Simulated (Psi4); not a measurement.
The Psi4 input:
```
memory 2 GB

molecule {
1 2
Cl   -0.79809750    1.51930940   -0.07372434
C     0.00488595    0.00306855    0.36216780
Cl   -0.91853468   -1.45078845   -0.04693467
Cl    1.71373432   -0.07034090   -0.09414240
H     0.01994780    0.01252794    1.47861697
}

set {
  basis 6-311+g(2d,p)
  reference uks
}

energy('b3lyp')
print_variables()
```

**Question.** What does this run give for the nuclear repulsion energy, <S^2>, number of basis functions, total energy?

**Answer.** 
The nuclear repulsion energy comes out as 260.3231 Eh. The <S^2> is 0.754 and the number of basis functions comes out as 138. The total energy is -1418.9741 Eh.

These values belong to the state on which the SCF converged, which isn't shown to be the lowest.
